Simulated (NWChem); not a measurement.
Isomers of C3H6O2, each optimised at B3LYP/6-31G* with NWChem, gas phase unless a solvent is named. Flexible species stand in one conformer each, which need not be the lowest. Pople sets run with spherical d functions. Relative energies count from the lowest isomer at each level and are electronic, without zero-point energy, on those geometries.

A: COCC=O
B: O[C@@H]1C[C@H]1O
C: CC1OCO1

Task: Which isomer is lowest, and do the levels agree? Levels: B3LYP/6-31G*; PBE/def2-TZVP; B3LYP/def2-TZVP; CAM-B3LYP/def2-TZVP; TPSSh/def2-TZVP; PW6B95/def2-TZVP.

Result: All put A lowest.
| quantity | A | B | C |
|---|---|---|---|
| relative energy, B3LYP/6-31G* (kcal/mol) | 0.0 | 18.6 | 5.8 |
| relative energy, PBE/def2-TZVP (kcal/mol) | 0.0 | 6.7 | 5.2 |
| relative energy, B3LYP/def2-TZVP (kcal/mol) | 0.0 | 11.1 | 8.0 |
| relative energy, CAM-B3LYP/def2-TZVP (kcal/mol) | 0.0 | 8.9 | 5.8 |
| relative energy, TPSSh/def2-TZVP (kcal/mol) | 0.0 | 10.5 | 3.8 |
| relative energy, PW6B95/def2-TZVP (kcal/mol) | 0.0 | 6.7 | 4.2 |
